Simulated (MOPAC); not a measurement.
MOPAC input (PM7):

```
PM7 FORCE THERMO(298,298) PRECISE LET CHARGE=1 GEO-OK AUX(PRECISION=9) THREADS=1
H4FO

F     0.68154671 1    0.57470015 1   -0.99644681 1
H     1.14213650 1    0.96372843 1   -1.67068530 1
O    -0.75384087 1   -0.63639668 1    1.10217955 1
H     0.26931801 1   -0.80944308 1    1.09732081 1
H    -1.03637328 1   -0.91702845 1    0.14392331 1
H    -0.80943113 1    0.39904126 1    1.06143516 1
```

Output:

```
 *******************************************************************************
 **                                                                           **
 **                              MOPAC v23.2.5                                **
 **                                                                           **
 *******************************************************************************
 ** MOPAC's Digital Object Identifier: https://doi.org/10.5281/zenodo.6511958 **
 **                                                                           **
 ** Please cite the open-source release paper for use of this MOPAC version:  **
 ** J. E. Moussa and J. J. P. Stewart (2026)                                  **
 ** MOPAC: An open-source semiempirical molecular orbital program             **
 ** J. Open Source Softw., 11(119), 8025, https://doi.org/10.21105/joss.08025 **
 *******************************************************************************

                              PM7 CALCULATION RESULTS

 *******************************************************************************
 *  PM7        - The PM7 Hamiltonian to be used
 *  GEO-OK     - OVERRIDE INTERATOMIC DISTANCE AND OTHER SAFETY CHECKS
 *
 *
 *
 *                 CHARGE ON SYSTEM = +1
 *
 *
 *
 *  LET        - OVERRIDE SOME SAFETY CHECKS
 *  PRECISE    - TIGHTER CRITERIA TO BE USED
 *  FORCE      - FORCE CALCULATION SPECIFIED
 *  AUX        - OUTPUT AUXILIARY INFORMATION
 *  THERMO     - THERMODYNAMIC QUANTITIES TO BE CALCULATED
 *******************************************************************************
PM7 FORCE THERMO(298,298) PRECISE LET CHARGE=1 GEO-OK AUX(PRECISION=9) THREADS=1
 H4FO

   ATOM   CHEMICAL          X               Y               Z
  NUMBER   SYMBOL      (ANGSTROMS)     (ANGSTROMS)     (ANGSTROMS)

     1       F          0.68154671  *   0.57470015  *  -0.99644681  *
     2       H          1.14213650  *   0.96372843  *  -1.67068530  *
     3       O         -0.75384087  *  -0.63639668  *   1.10217955  *
     4       H          0.26931801  *  -0.80944308  *   1.09732081  *
     5       H         -1.03637328  *  -0.91702845  *   0.14392331  *
     6       H         -0.80943113  *   0.39904126  *   1.06143516  *

          CARTESIAN COORDINATES

    NO.       ATOM           X           Y           Z

     1         F          0.6815      0.5747     -0.9964
     2         H          1.1421      0.9637     -1.6707
     3         O         -0.7538     -0.6364      1.1022
     4         H          0.2693     -0.8094      1.0973
     5         H         -1.0364     -0.9170      0.1439
     6         H         -0.8094      0.3990      1.0614

 General Reference for PM7:
 "Optimization of Parameters for Semiempirical Methods VI: More Modifications to the
 NDDO Approximations and Re-optimization of Parameters", J. J. P. Stewart, J. Mol. Mod., 1:32, 19 (2013)
 https://link.springer.com/article/10.1007/s00894-012-1667-x

[...]
 TRAVEL (Ang.)       0.4969         O 3 -- H 6          +9.1% ( 36.0%)      2.4%
 REDUCED MASS        0.8763         O 3 -- H 5          +8.2% ( 34.2%)      2.3%
 EFFECTIVE MASS      1.8300
 FORCE CONSTANT      0.0501

 VIBRATION          6    2A1         ATOM PAIR     ENERGY CONTRIBUTION    RADIAL
 FREQUENCY          1110.13         O 3 -- H 6         +33.3% ( 48.9%)      4.5%
 TRANSITION DIPOLE   1.0727         O 3 -- H 5         +33.3% ( 48.9%)      4.6%
 TRAVEL (Ang.)       0.3488         O 3 -- H 4         +33.3% ( 48.9%)      4.7%
 REDUCED MASS        0.4993
 EFFECTIVE MASS      2.0266
 FORCE CONSTANT      0.3625

 VIBRATION          8    3E          ATOM PAIR     ENERGY CONTRIBUTION    RADIAL
 FREQUENCY          1380.06         O 3 -- H 5         +55.9% ( 57.2%)      0.1%
 TRANSITION DIPOLE   0.6308         O 3 -- H 4         +29.3% ( 41.4%)      3.6%
 TRAVEL (Ang.)       0.3476         O 3 -- H 6         +14.8% ( 29.5%)     12.9%
 REDUCED MASS        0.4044
 EFFECTIVE MASS      1.3849
 FORCE CONSTANT      0.4538

 VIBRATION         10    4E          ATOM PAIR     ENERGY CONTRIBUTION    RADIAL
 FREQUENCY          2513.74         O 3 -- H 6         +53.5% ( 75.8%)     97.3%
 TRANSITION DIPOLE   2.1927         O 3 -- H 4         +45.7% ( 70.0%)     96.0%
 TRAVEL (Ang.)       0.2287         O 3 -- H 5          +0.8% (  9.4%)      7.5%
 REDUCED MASS        0.5128
 EFFECTIVE MASS      1.4744
 FORCE CONSTANT      1.9093

 VIBRATION         11    3A1         ATOM PAIR     ENERGY CONTRIBUTION    RADIAL
 FREQUENCY          2715.58         O 3 -- H 5         +33.3% ( 54.1%)     99.2%
 TRANSITION DIPOLE   0.8888         O 3 -- H 4         +33.3% ( 54.1%)     99.2%
 TRAVEL (Ang.)       0.2747         O 3 -- H 6         +33.3% ( 54.1%)     99.1%
 REDUCED MASS        0.3291
 EFFECTIVE MASS      1.1309
 FORCE CONSTANT      1.4298

 VIBRATION         12    4A1         ATOM PAIR     ENERGY CONTRIBUTION    RADIAL
 FREQUENCY          3826.48         F 1 -- H 2        +100.0% (100.0%)    100.0%
 TRANSITION DIPOLE   1.3916
 TRAVEL (Ang.)       0.1357
 REDUCED MASS        0.9571
 EFFECTIVE MASS      1.3722
 FORCE CONSTANT      8.2567

      SYMMETRY NUMBER FOR POINT-GROUP C3v =  3

          SYSTEM IS A GROUND STATE

 H4FO

          MOLECULE IS NOT LINEAR

          THERE ARE 12 GENUINE VIBRATIONS IN THIS SYSTEM
          THIS THERMODYNAMICS CALCULATION IS LIMITED TO
          MOLECULES WHICH HAVE NO INTERNAL ROTATIONS

                    CALCULATED THERMODYNAMIC PROPERTIES
                                          *
   TEMP. (K)   PARTITION FUNCTION   H.O.F.    ENTHALPY  HEAT CAPACITY ENTROPY
                                   KCAL/MOL   CAL/MOLE    CAL/K/MOL  CAL/K/MOL

 298.00  VIB.     0.6381D+01                  1532.5600     9.2001     8.8257
         ROT.     0.3251D+04                   888.2803     2.9808    19.0508
         INT.     0.2074D+05                  2420.8403    12.1809    27.8765
         TRA.     0.2357D+27                  1480.4672     4.9680    36.9112
         TOT.                       74.934    3901.3074    17.1489    64.7878

   *: NOTE: HEATS OF FORMATION ARE RELATIVE TO THE
            ELEMENTS IN THEIR STANDARD STATE AT 298K
              (=  Standard Enthalpy of Formation).

            Hvib:  Zero-point energy is not included.
                   frequencies of less than zero cm-1 are not included.
            Hrot = (3/2)RT
            Htra = (3/2)RT + pV = (5/2)RT

            Heat capacity is Cp, not Cv

          For more information, see: HTTP://OpenMOPAC.net/Manual/thermochemistry.html

           FORCE CONSTANT IN CARTESIAN COORDINATES (Millidynes/A)

    ATOM   CHEMICAL       X               Y               Z
   NUMBER   SYMBOL  FORCE CONSTANT  FORCE CONSTANT  FORCE CONSTANT

      1       F        8.295064        0.104482        0.104480
      2       H        8.261535        0.051317        0.051314
      3       O        2.858999        4.921804        4.921805
      4       H        0.859009        3.044068        0.819263
      5       H        0.861195        2.005067        1.856079
      6       H        0.860847        0.743850        3.117644

 **********************
 *                    *
 * JOB ENDED NORMALLY *
 *                    *
 **********************

 == MOPAC DONE ==
```

The dipole moment of an ion depends on the origin.
